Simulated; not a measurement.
Reactions of `[AlH2][SiH2]O[SiH3]`.

Gas-phase electronic energies from the program, PBE0-D4/def2-TZVP geometries. CCSD(T)/CBS adds triple-zeta CCSD(T) − MP2 to the extrapolated MP2 energy (def2 sets, frozen cores). This one scheme is used for every species. Functionals use def2-TZVPP. For Ge outer-core shells are correlated without core-valence functions, which leaves a few kJ/mol of doubt a bond. Scalar relativity is left out up to krypton. One conformer a species, not always the lowest. Close contacts that the SMILES don't draw, and that count in the energies: H···Al 1.82 Å in `[AlH2][SiH2][O][AlH][SiH3]`.

```tsv
reaction	CCSD(T)/CBS(def2) (eV)
`[AlH2][SiH2]O[SiH3]` + `[SiH3][SiH2]Cl` → `[AlH2][SiH]([SiH3])Cl` + `[SiH3]O[SiH3]`	?
`[AlH2][SiH2]O[SiH3]` + `[NH2][AlH2]` → `[AlH2][NH][SiH2]O[SiH3]` + `[AlH3]`	-0.86
`[AlH2][SiH2]O[SiH3]` + `[OH][AlH][SiH3]` → `[AlH2][SiH2][O][AlH][SiH3]` + `O[SiH3]`	-0.57
`[AlH2][SiH2]O[SiH3]` + `[SiH3][NH][GeH3]` → `[SiH3][N]([SiH3])[GeH3]` + `O[SiH2][AlH2]`	?
`[AlH2][SiH2]O[SiH3]` + H₂ → `[AlH2][SiH3]` + `O[SiH3]`	?
`[AlH2][SiH2]O[SiH3]` + H–F → `F[SiH2]O[SiH3]` + `[AlH3]`	-1.67
`[AlH2][SiH2]O[SiH3]` + NH₃ → `N[SiH2]O[SiH3]` + `[AlH3]`	-0.76
`[AlH2][SiH2]O[SiH3]` + CH₃SH → `CS[SiH2]O[SiH3]` + `[AlH3]`	-0.82
`[AlH2][SiH2]O[SiH3]` + `O[Si](O)(O)F` → `O[Si](O)(F)O[SiH3]` + `O[SiH2][AlH2]`	-0.02
`[AlH2][SiH2]O[SiH3]` + `BS` → `[SiH3]O[SiH2]BS` + `[AlH3]`	-0.01
```

Question: Fill in the missing values. (An estimate is asked.)

Answer: the program gave: `[AlH2][SiH2]O[SiH3]` + `[SiH3][SiH2]Cl` → `[AlH2][SiH]([SiH3])Cl` + `[SiH3]O[SiH3]`: -0.19 eV; `[AlH2][SiH2]O[SiH3]` + `[SiH3][NH][GeH3]` → `[SiH3][N]([SiH3])[GeH3]` + `O[SiH2][AlH2]`: +0.44 eV; `[AlH2][SiH2]O[SiH3]` + H₂ → `[AlH2][SiH3]` + `O[SiH3]`: +0.74 eV.

Largest T1 diagnostic: 0.015, for `BS`.

Wall times of runs on species here (2 to 13 atoms): PBE0-D4/def2-TZVPP single point (25 runs), 0.05 to 7 s each; PBE0-D4/def2-TZVP relaxation (25 runs), 0.15 s to 3.8 min each; CCSD(T)/def2-TZVPP single point (25 runs), 0.1 s to 15 min each; PBE0-D4/def2-TZVP vibrational analysis (23 runs), 0.15 s to 5 min each. They ran on 2 to 4 threads of various AMD EPYC, Arm Neoverse and Intel Xeon processors (where recorded). Some hosts were shared with other jobs. The program was a development build.
